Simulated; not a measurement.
A structure relaxed at PBE0-D4/def2-SVP, charge 0, singlet:

```
atom   x (Å)   y (Å)   z (Å)
 Au1   2.656   0.123  -0.870
  N2   0.817   0.034  -0.270
  C3  -0.277  -0.015   0.090
  C4  -1.650  -0.077   0.540
  H5  -2.136   0.901   0.402
  H6  -1.685  -0.344   1.607
  H7  -2.202  -0.834  -0.036
  F8   4.477   0.213  -1.463
```

Task: Give its formula, name or SMILES and point group.

Result: Au(NCMe)F (C₂H₃AuFN). Point group C3v (tolerance 0.1 Å).

Task: Summarise the bond lengths by kind (pairs closer than 1.2 times the sum of covalent radii, bridged metal pairs left out).

Result: 1 × Au–N 1.94 Å; 1 × Au–F 1.92 Å; 1 × C–N 1.15 Å; 1 × C–C 1.45 Å; 3 × C–H 1.10 Å. The metal has 2 neighbours: N 1.94 Å, F 1.92 Å.

In the def2 sets Au takes a core potential; there is no spin–orbit coupling.

Run time: the PBE0-D4/def2-SVP relaxation behind this (8 atoms in its input) needed 8 s of wall time on 4 threads of Arm Neoverse V2. The host was shared, so the time is rough. The program was a development build.
